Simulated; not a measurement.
The O5–H6 bond of AlFH4O (SMILES O.[F][AlH2]) is stretched (multiplicity 1, the rest rigid).
Geometry at rest (charge 0, multiplicity 1):
```xyz
7

Al     0.4708    -0.5505    -0.0393
H      0.8584    -1.3291     1.2753
H      1.4978    -0.3163    -1.2250
F     -1.1562    -0.6343    -0.4752
O      0.2374     1.3678     0.5377
H     -0.7060     1.5620     0.4252
H      0.7352     2.0061     0.0100
```

Cores are frozen in the correlated methods.

The values were computed with an electronic-structure code (Gaussian orbitals). Each number belongs to the level named beside it.

FIC-MRCISD+Q on CASSCF(4,3)/cc-pV(T+d)Z, total energies (hartree):

| R (Å) | CASSCF | MRCISD | weight c² of the reference |
|---|---|---|---|
| 0.970 | -418.746181 | -419.288757 | 0.89818 |
| 1.697 | -418.620299 | -419.152908 | 0.89686 |
| 3.103 | -418.566623 | -419.085177 | 0.89978 |

Add the Davidson correction (E_MRCISD − E_CASSCF)(1 − c²)/c² and give the energies above the first point at the three levels.


Corrections (hartree): -0.061511, -0.061252, -0.057756. Above the first point (kcal/mol):
- R = 1.697 Å: CASSCF 79.0, MRCISD 85.2, with the correction 85.4
- R = 3.103 Å: CASSCF 112.7, MRCISD 127.7, with the correction 130.1

Doubts at one or more of the structures used: active orbitals that take no part (FIC-MRCISD+Q on CASSCF(4,3)/cc-pV(T+d)Z).

The program is a first-principles code.
